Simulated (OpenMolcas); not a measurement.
## How basis sets differ on CH2ClNSi (SMILES N#C[SiH2]Cl)

CH2ClNSi has 6 atoms, charge 0, and is taken as a singlet. SMILES: `N#C[SiH2]Cl`. The coordinates come from a PBE0-D4/def2-TZVP relaxation.

Quantity: the dipole moment, in D. The values are calculated.

| level | kind | program | value (D) | CPU time |
| --- | --- | --- | --- | --- |
| HF/ANO-R0 (sfX2C) | Hartree–Fock | OpenMolcas | 1.31 | 1.9 s |
| HF/ANO-RCC-MB (DKH2) | Hartree–Fock | OpenMolcas | 2.99 | 2.3 s |
| HF/STO-3G | Hartree–Fock | OpenMolcas | 3.36 | 2.9 s |
| HF/3-21G | Hartree–Fock | OpenMolcas | 3.27 | 3.5 s |
| HF/6-31G | Hartree–Fock | OpenMolcas | 3.49 | 1.7 s |
| HF/def2-SVPD | Hartree–Fock | OpenMolcas | 3.27 | 20 s |

The values span 1.31 to 3.49 D. Magnitudes only. Sets without polarisation functions give poor dipoles. Times are those of the runs behind each value, whatever else they computed, on shared processors of several kinds: orders of magnitude only.

Hardware used for the timed runs behind this: one thread of Intel Xeon 6975P-C (Granite Rapids) or Intel Xeon Platinum 8259CL (Skylake/Cascade Lake). The hosts were shared with other jobs.
